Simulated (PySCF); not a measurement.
A species of formula C4H10O2SSi has this rotational fingerprint, computed with PBE0/pcSseg-1 in PySCF (dipole) on a GFN2-xTB geometry, gas phase:

- Rotational constants: A = 3124, B = 800.7, C = 678.9 MHz
- Dipole components: |μa| = 3.67 D, |μb| = 0.73 D, |μc| = 0.52 D
- Inertial defect: -48.53 u·Å²
- κ: -0.90

Problem. Which structure is it? (One computed conformer of each.)
A. `[CH3:1][S:2](=[O:3])(=[O:4])[C@@H:5]1[CH2:6][CH2:7][SiH2:8]1` with C1–S2–C5–C6 -77°, S2–C5–C6–C7 -96°, C5–C6–C7–Si8 -10°, C6–C7–Si8–C5 8°, S2–C5–Si8–C7 103°
B. `[CH3:1][CH2:2][Si@H:3]([O:4][CH:5]=[O:6])[S:7][CH3:8]` with C1–C2–Si3–O4 177°, C2–Si3–O4–C5 177°, Si3–O4–C5–O6 0°, C2–Si3–S7–C8 -168°
C. `[CH3:1][C@@H:2]([C:3](=[O:4])[SiH3:5])[S@@:6]([CH3:7])=[O:8]` with C1–C2–C3–O4 -154°, C1–C2–S6–C7 172°
D. `[CH3:1][S:2][Si@H:3]([OH:4])[CH2:5][CH2:6][CH:7]=[O:8]` with C1–S2–Si3–O4 -45°, S2–Si3–O4–H -176°, S2–Si3–C5–C6 -145°, Si3–C5–C6–C7 -50°, C5–C6–C7–O8 13°
E. `[OH:1][CH2:2][C@@H:3]1[CH2:4][S:5][C@@H:6]1[O:7][SiH3:8]` with H–O1–C2–C3 59°, O1–C2–C3–C4 46°, S5–C6–O7–Si8 65°, C2–C3–C4–S5 -134°, C3–C4–S5–C6 11°, C4–S5–C6–O7 107°, C2–C3–C6–S5 134°

Solution. D. It is CS[Si@H](O)CCC=O, a near-prolate asymmetric top, point group C1. The candidates at the same level (rigid rotor, commonest isotopes):

```tsv
SMILES	A (MHz)	B (MHz)	C (MHz)	μa (D)	μb (D)	μc (D)	Δ (u·Å²)	point group	rotor
C[C@@H](C(=O)[SiH3])[S@@](C)=O	1909	1107	1019	0.91	0.95	2.41	-225.20	C1	asymmetric top
CS[Si@H](O)CCC=O	3124	800.7	678.9	3.67	0.73	0.52	-48.53	C1	near-prolate asymmetric top
CC[Si@H](OC=O)SC	1756	1111	736.8	1.00	1.15	0.26	-56.97	C1	asymmetric top
CS(=O)(=O)[C@@H]1CC[SiH2]1	2587	1210	1051	1.17	3.02	2.66	-132.33	C1	asymmetric top
OC[C@@H]1CS[C@@H]1O[SiH3]	1808	1233	846.2	0.62	0.04	1.83	-92.28	C1	asymmetric top
```

`OC[C@@H]1CS[C@@H]1O[SiH3]` has B 54 % too high; `C[C@@H](C(=O)[SiH3])[S@@](C)=O` has C 50 % too high; `CC[Si@H](OC=O)SC` has A 44 % too low; `CS(=O)(=O)[C@@H]1CC[SiH2]1` has C 55 % too high. No structure here is proved a minimum.

Run times: 5 timed runs behind this (PBE0/pcSseg-1 NMR shielding; inputs of 18 atoms) needed 27 to 80 s of wall time each (median 39 s), on one thread of various Arm Neoverse processors. The hosts were shared with other jobs, which can slow a run.
